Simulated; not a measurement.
Reaction (ligand exchange at a Ga–C bond): `O=[CH][GaH2]` + `CCN` → `CC[NH][GaH2]` + `C=O`

Computed with an electronic-structure code on PBE0-D4/def2-TZVP structures; ΔE is electronic, products minus reactants. CCSD(T)/CBS is the MP2 limit (def2-TZVPP, def2-QZVPP) plus CCSD(T) − MP2 in def2-TZVPP, frozen cores. This one scheme is used for every species. Functionals use def2-TZVPP. For Ga outer-core shells are correlated without core-valence functions, which leaves a few kJ/mol of doubt a bond. Scalar relativity is left out up to krypton. One conformer a species, not always the lowest.

CCSD(T)/CBS gives -20.6 kcal/mol.

Question: Another level gave -19.0 kcal/mol. Which?
A. BHLYP/def2-TZVPP
B. RPA@PBE/def2-TZVPP
C. revPBE/def2-TZVPP
D. PBE0/def2-TZVPP

Answer: A. BHLYP -19.0, RPA@PBE/def2-TZVPP -20.5, revPBE -15.8, PBE0 -17.6 kcal/mol.

Largest T1 diagnostic among the species: 0.017.

In def2-TZVPP, CCSD(T) changes the Hartree–Fock value by −1.5 kcal/mol (the triples alone add −0.2 kcal/mol) and MP2 changes it by −2.9 kcal/mol. From PBE to PBE0 (25 % exact exchange), in def2-TZVPP and without D4, ΔE moves by −0.9 kcal/mol.

CCSD(T)/CBS has its own doubt, a few kJ/mol and more with outer-core shells, so smaller differences from it don't rank the levels.

Wall times of runs on species here (4 to 12 atoms): PBE0-D4/def2-TZVPP single point (4 runs), 0.35 to 6 s each; PBE0-D4/def2-TZVP vibrational analysis (4 runs), 4 s to 5.7 min each. They ran on 2 to 4 threads of Arm Neoverse V1 or Intel Xeon at 2.5 GHz (where recorded). Some hosts were shared with other jobs. The program was a development build.
